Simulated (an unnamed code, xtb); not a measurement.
Pulling on the Te1–H2 bond in CH4Te (SMILES C[TeH]) (multiplicity 1 held, fragments rigid). Energies count from the point at 1.663 Å.
Geometry at that point (charge 0, multiplicity 1):
```xyz
6

Te     0.0120     0.2353     0.2318
H     -0.3430     1.3648    -0.9364
C     -0.0305    -1.4190    -1.1661
H      0.7315    -1.2755    -1.9253
H     -1.0182    -1.4980    -1.6087
H      0.1882    -2.3118    -0.5851
```

Restricted levels (R-, RO-) in cc, def2 and unpolarised 6-31G sets keep to the state of the molecule at rest. Unrestricted levels (U-) break spin symmetry where that is lower. Levels need not reach the same state.

Frozen-core correlation. Filled d and f shells under p-block atoms count as core.

Run with the unnamed code with Gaussian orbitals; xtb for the GFN methods. Each number belongs to the level named beside it. In def2 rows elements past Kr take small-core potentials, without spin–orbit coupling. The GFN methods have no spin term and hold the electronic entropy of 300 K.

Q: One of these levels gives 65.00 kcal/mol for the energy at R = 5.322 Å. Name it.
(A) R-CCSD/def2-SVP
(B) U-MP2/def2-SVP
(C) GFN2-xTB

A: B, U-MP2/def2-SVP. The others give 89.40 (GFN2-xTB), 76.85 (R-CCSD/def2-SVP). With the bond pulled this far, CCSD on a closed-shell reference ends too high, which is a failure of the method and not the bond's true energy.

Doubts at one or more of the structures used: a spin-contaminated determinant (U-MP2/def2-SVP); other coupled-cluster roots lie near (R-CCSD/def2-SVP); a restricted determinant that unrestricted orbitals would lower (R-CCSD/def2-SVP).
